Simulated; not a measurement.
The numbers below are computed, except where a source is named.
All-electron atom: Lr I in [Rn] 5f14 7s2 7p1. Level of theory: scalar-relativistic Kohn-Sham, LDA (Slater exchange, VWN5 correlation), spin-unpolarised, spherical densities, finite nucleus; Fermi nuclear charge, rms radius 5.95 fm (estimated from 0.836 A^(1/3) + 0.57 fm); hard spherical wall at 6 bohr (a radial shooting solver on a logarithmic mesh with Libxc functionals).

Normalised radial functions P(r) = r R(r), r in bohr:

r              6d       6f
0.001609   0.0000   0.0000
0.00218    0.0001   0.0000
0.002932   0.0002   0.0000
0.003973   0.0004   0.0000
0.005342   0.0009   0.0000
0.007182   0.0019   0.0000
0.009733   0.0040   0.0000
0.01309    0.0082   0.0001
0.01759    0.0162   0.0004
0.02384    0.0309   0.0011
0.03206    0.0541   0.0029
0.0431     0.0860   0.0072
0.05841    0.1187   0.0166
0.07853    0.1276   0.0342
0.1064     0.0798   0.0625
0.1431    -0.0326   0.0940
0.1924    -0.1519   0.1100
0.2607    -0.1574   0.0809
0.3506     0.0113  -0.0038
0.4713     0.2230  -0.1142
0.6388     0.2421  -0.1876
0.8588    -0.0026  -0.1753
1.155     -0.3419  -0.0875
1.565     -0.5888   0.0563
2.104     -0.6558   0.2433
2.851     -0.5759   0.4843
3.833     -0.4021   0.6632
5.154     -0.1535   0.4076

6d (empty): eigenvalue -0.677 eV, 3 radial nodes at r = 0.133, 0.345, 0.857 bohr, <r> = 2.57 bohr, 90 % of the charge inside 3.93 bohr. 6f (empty): eigenvalue 11.611 eV, 2 radial nodes at r = 0.347, 1.41 bohr, <r> = 3.79 bohr, 90 % of the charge inside 4.91 bohr.

The calculation behind this took 0.24 s (wall time) on one thread (processor not recorded).
